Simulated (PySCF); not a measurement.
Compound: Mo(CNtBu)(CO)5, C10H9MoNO5 (singlet state).
Bonds: Mo1–C2, Mo1–C17, Mo1–C19, Mo1–C21, Mo1–C23, Mo1–C25, C2–N3, N3–C4, C4–C5, C4–C6, C4–C7, C17–O18, C19–O20, C21–O22, C23–O24, C25–O26. Hydrogens: H8, H9, H10 on C5; H11, H12, H13 on C6; H14, H15, H16 on C7.

Computed by this run: PBE0-D3(BJ)/def2-SVP geometry optimisation, gas phase, def2 core potentials past Kr in PySCF 2.14.0; density fitting, grid level 1; the optimiser is geomeTRIC in internal coordinates, started from a GFN2-xTB structure with every atom displaced at random (about 0.03 Å).

Geometry at step 2:
```
atom  x, y, z in Å
Mo1     0.0214    0.0198   -2.6136
C2     -0.0334   -0.0123   -0.5114
N3     -0.0897   -0.0154    0.6617
C4     -0.0105   -0.0117    2.0914
C5      1.4422    0.0727    2.5094
C6     -0.8163    1.1894    2.5944
C7     -0.6613   -1.3094    2.5919
H8      1.9174    0.9874    2.1323
H9      1.5043    0.0940    3.5995
H10     2.0157   -0.7950    2.1483
H11    -0.8064    1.2157    3.6919
H12    -1.8584    1.1062    2.2517
H13    -0.3966    2.1316    2.2095
H14    -0.1158   -2.1912    2.2200
H15    -1.6971   -1.3701    2.2365
H16    -0.6683   -1.3270    3.6906
C17     0.0177    0.0136   -4.6399
O18    -0.0064    0.0098   -5.7872
C19     2.0539    0.0411   -2.6526
O20     3.1979    0.0812   -2.6832
C21    -2.0198    0.0147   -2.6137
O22    -3.1597   -0.0090   -2.6301
C23     0.0236    2.0508   -2.7464
O24     0.0157    3.1937   -2.7979
C25     0.0098   -2.0160   -2.5079
O26    -0.0211   -3.1586   -2.4751
```

**Question.** Give the atomic forces at this geometry.

**Answer.** 
```
atom  Fx (eV/Å)  Fy (eV/Å)  Fz (eV/Å)
 Mo1     -0.110     -0.098     -0.407
  C2      0.023      0.321      0.511
  N3      0.276     -0.047     -0.371
  C4     -0.658     -0.167     -0.062
  C5      0.364     -0.020     -0.083
  C6      0.029      0.057     -0.136
  C7      0.155      0.000     -0.087
  H8      0.001      0.054     -0.090
  H9      0.007     -0.033      0.278
 H10     -0.044      0.041     -0.017
 H11      0.012      0.011      0.046
 H12      0.013      0.056      0.044
 H13     -0.012     -0.030      0.039
 H14     -0.016      0.054      0.054
 H15     -0.091     -0.027     -0.009
 H16      0.039     -0.016      0.014
 C17     -0.078     -0.222     -0.220
 O18      0.039      0.036      0.159
 C19      0.270      0.056      0.193
 O20     -0.037     -0.046     -0.043
 C21      0.309     -0.039     -0.006
 O22     -0.455      0.030      0.008
 C23     -0.052      0.159      0.479
 O24      0.024      0.065     -0.148
 C25     -0.048     -0.105     -0.221
 O26      0.041     -0.088      0.076
```

The largest, 0.68 eV/Å, acts on C4; the rms over all components is 0.178 eV/Å. The forces sum to zero within rounding, as they must for an isolated molecule in no field.

**Question.** Give the force on C4 in Eh/bohr and in nN.

**Answer.** 0.682 eV/Å ÷ 51.422 = 0.01326 Eh/bohr, and 0.682 eV/Å × 1.602 = 1.09 nN.

**Question.** How far is this geometry from the end of the optimisation?

**Answer.** 0.062 eV above it, and 0.074 Å rms away after alignment. The bonds farthest from their final lengths, with half the difference of the two atoms' forces along the bond (positive lengthens):

```json
{"bond": "C4–C5", "now (Å)": "1.514", "final (Å)": "1.531", "force along bond (eV/Å)": "+0.49"}
{"bond": "Mo1–C19", "now (Å)": "2.033", "final (Å)": "2.045", "force along bond (eV/Å)": "+0.19"}
{"bond": "Mo1–C23", "now (Å)": "2.035", "final (Å)": "2.046", "force along bond (eV/Å)": "+0.10"}
{"bond": "Mo1–C2", "now (Å)": "2.103", "final (Å)": "2.111", "force along bond (eV/Å)": "+0.45"}
{"bond": "C5–H9", "now (Å)": "1.092", "final (Å)": "1.100", "force along bond (eV/Å)": "+0.17"}
{"bond": "Mo1–C25", "now (Å)": "2.039", "final (Å)": "2.046", "force along bond (eV/Å)": "+0.01"}
```

The angle farthest from its final value is C2–N3–C4, 174.1° against 179.3°.

Of the 3 listed bonds off by 0.010 Å or more, this force points towards the final length in 3.

What follows is the cost of the whole optimisation. The run took 4.6 min wall, 11 min CPU on AMD EPYC 9R45, 2 threads, no GPU, on a shared host, and the process peaked at 2.9 GiB of memory.
